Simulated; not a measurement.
Starting geometry of a relaxation: F5Si2 (intended: SMILES F[Si](F)[Si](F)(F)F), positions of Si2 and F6 exchanged.

```xyz
7

F      1.9686    -1.3991     0.3023
Si    -1.3142     1.5694    -0.2081
F      2.2087     1.0088     0.1408
Si    -0.8704     0.0631     0.0095
F     -1.6360    -0.3298     1.3488
F      1.3144    -0.1690    -0.4965
F     -1.6712    -0.7434    -1.0967
```
Charge 0, spin multiplicity 2.

**Question.** Does this structure survive relaxation with PBE0/def2-TZVP, unrestricted as run, and what comes out?

**Answer.** After 45 energy evaluations the energy has fallen by 437.0 kcal/mol and it ends as a complex of F4Si2 + F (closest contact F1···F6 2.4 Å). Against the start: Newly counted as bonds: Si2–F3 (3.58 → 1.61 Å), Si4–F6 (2.25 → 1.59 Å). The end point (C1): very flat minimum (lowest mode 14 cm⁻¹; its symmetry is not resolved).

Final geometry:
```xyz
7

F      1.4687    -2.9478     0.0596
Si    -0.6229     2.2834    -0.6269
F      0.4783     2.7982     0.4264
Si    -0.3760    -0.1044    -0.0562
F     -0.6638    -0.4038     1.4721
F      1.0913    -0.6252    -0.3764
F     -1.3756    -1.0004    -0.8985
```

Another start of this set ends 124.3 kcal/mol lower at this level (the intended structure, SMILES F[Si](F)[Si](F)(F)F; Cs). At the end point <S²> = 0.76. Which piece holds the spin is not read from the run. Distances between the pieces and their soft modes are only loosely converged. Bonds are judged by distance (1.2 times the sum of covalent radii, 1.32 for bridging hydrogen, 1.5 where pieces are held stiffly; atoms across a flat four-ring of two O, N, S or halogen bridges, and doubly bridged s-block atoms, are not joined).
